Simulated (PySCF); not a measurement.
Al(H)2(F)(OMe2) (C2H8AlFO), SMILES COC.[AlH2][F] (of its parts, which are bonded in the computed structure), neutral, multiplicity 1.

Geometry optimised at ωB97X-D3(BJ)/def2-SVP. The structure was generated by enumeration; whether it is a known compound was not checked.

Calculation: PySCF with PBE/def2-TZVP.

Isolated molecule, no solvent.

The total energy is -498.26666 hartree. The highest occupied level comes out as -6.23 eV, the lowest empty level comes out as -0.53 eV and the orbital gap is 5.70 eV. The dipole moment is 5.34 D and the quadrupole, principal values (traceless, Buckingham form, about the centre of nuclear charge) is -4.25, 0.79, 3.46 D·Å. The mean static polarisability is 59.0 bohr³ (8.74 Å³). The polarisability, principal values is 54.5, 59.1, 63.2 bohr³.
